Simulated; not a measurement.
Values are calculated unless marked as measured or tabulated.
Lu3+, 68 electrons, occupied as [Xe] 4f14.

Level of theory: Dirac Kohn-Sham, HCTH/407, spin-unpolarised, spherical densities, point nucleus (a radial shooting solver on a logarithmic mesh with Libxc functionals).

Energy parts (eV):
part                      energy
total                 -396966.69
kinetic                442534.18
electron-nucleus      -985416.55
Hartree                154365.41
exchange-correlation    -8449.72

Orbitals (lengths in bohr, moments of r in powers of bohr; r(max) is where P^2 peaks; r(90%) holds 90 % of the orbital's charge):
orbital  occ.  eigenvalue (eV)   r(max)      <r>  r(90%)      <r^2>  small-component weight
1s1/2       2        -63175.59  0.01213  0.01932  0.0351  0.0005123                7.11e-02
2s1/2       2        -10779.15  0.06950  0.08124   0.127   0.007860                1.60e-02
2p1/2       2        -10292.31  0.05192  0.06740   0.112   0.005640                1.61e-02
2p3/2       4        -9174.788  0.05844  0.07500   0.122   0.006848                1.46e-02
3s1/2       2        -2464.723   0.1960   0.2121   0.312    0.05156                5.22e-03
3p1/2       2        -2249.104   0.1838   0.2019   0.304    0.04748                5.16e-03
3p3/2       4        -2010.486   0.1973   0.2161   0.323    0.05418                4.75e-03
3d3/2       4        -1644.387   0.1550   0.1897   0.295    0.04227                4.64e-03
3d5/2       6        -1592.180   0.1587   0.1940   0.301    0.04412                4.53e-03
4s1/2       2        -512.5082   0.4464   0.4777   0.687     0.2579                1.70e-03
4p1/2       2        -424.5961   0.4472   0.4846   0.706     0.2677                1.61e-03
4p3/2       4        -370.2331   0.4760   0.5173   0.753     0.3048                1.45e-03
4d3/2       4        -225.5769   0.4753   0.5402   0.812     0.3390                1.26e-03
4d5/2       6        -215.6315   0.4846   0.5517   0.830     0.3535                1.22e-03
4f5/2       6         -38.1286   0.4649   0.7029    1.20     0.6444                7.87e-04
4f7/2       8         -36.5769   0.4702   0.7167    1.23     0.6724                7.67e-04
5s1/2       2         -88.1352    1.042    1.164    1.68      1.522                3.51e-04
5p1/2       2         -63.5232    1.130    1.294    1.89      1.896                2.82e-04
5p3/2       4         -56.3528    1.216    1.396    2.04      2.207                2.44e-04

The highest occupied level is 4f7/2 at -36.577 eV. Summed over all electrons, <r^2> = 31.56 bohr^2, which gives a Langevin (diamagnetic) susceptibility term of -25 x 10^-6 cm^3/mol. The density falls to 0.001 e/bohr^3 at r = 3.05 bohr.

Timing: the calculation behind this took 0.19 s (wall time) on one thread (processor not recorded).
